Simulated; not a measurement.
Q: These are the eigenvalues of the occupied orbitals of an atom or ion with whole-number occupations (eV). Method: Dirac Kohn-Sham, exchange-only PBE, spin-unpolarised, spherical densities, finite nucleus; Fermi nuclear charge, rms radius of each element as measured or else 0.836 A^(1/3) + 0.57 fm; computed with a radial shooting solver on a logarithmic mesh with Libxc functionals.

orbital  eigenvalue
1s1/2     -99327.02
2s1/2     -18854.41
2p1/2     -18188.63
2p3/2     -15436.31
3s1/2     -5331.254
3p1/2     -5027.649
3p3/2     -4402.346
3d3/2     -3907.163
3d5/2     -3775.990
4s1/2     -1939.020
4p1/2     -1804.127
4p3/2     -1636.793
4d3/2     -1417.748
4d5/2     -1385.241
4f5/2     -1102.539
4f7/2     -1093.926

Which element is it, and in what charge state? The configuration may be excited. Open shells, if any, fill j = l - 1/2 first.

A: Z = 86, radon, charge +30: Rn30+ in [Kr] 4d10 4f10. The list shows which subshells hold electrons but not how many an open one holds; the 1s level, -3650.2 hartree, gives Z - s = 85.4 by -(Z - s)^2/2, which with screening and relativity narrows Z to a few neighbours, and the depths of the outer levels then fix element, charge and occupations together.

Run time: the calculation behind this needed 0.11 s of wall time on one thread (processor not recorded).
